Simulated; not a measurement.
Results at the PBE0-D4/def2-TZVP geometry: size of the dipole moment (ωB97M-V/def2-TZVPP) 1.69 D; LUMO energy (B3LYP/def2-TZVPP) -1.32 eV; ideal-gas entropy at 298 K and 1 bar (rigid rotor, harmonic PBE0-D4/def2-TZVP) 354 J/(mol·K).

Each molecule was computed in one conformer, which needn't be the lowest.

Which molecule gave them?
A. `NB(F)[SeH]`
B. `C=N[SiH](N)Cl`
C. `[SiH3]CS`
D. `C=N[SiH2]C`

B. The others give `C=N[SiH2]C`: 1.18, -1.10, 321; `NB(F)[SeH]`: 2.02, -0.13, 314; `[SiH3]CS`: 1.10, -0.23, 307.

B3LYP here is the variant with VWN-RPA as its local correlation; programs differ in this.

Wall times of runs on species here: PBE0-D4/def2-TZVP vibrational analysis (4 runs), 98 s to 2.2 min each. They ran on 2 to 4 threads of various AMD EPYC and Arm Neoverse processors (where recorded). Some shared hosts; development build.
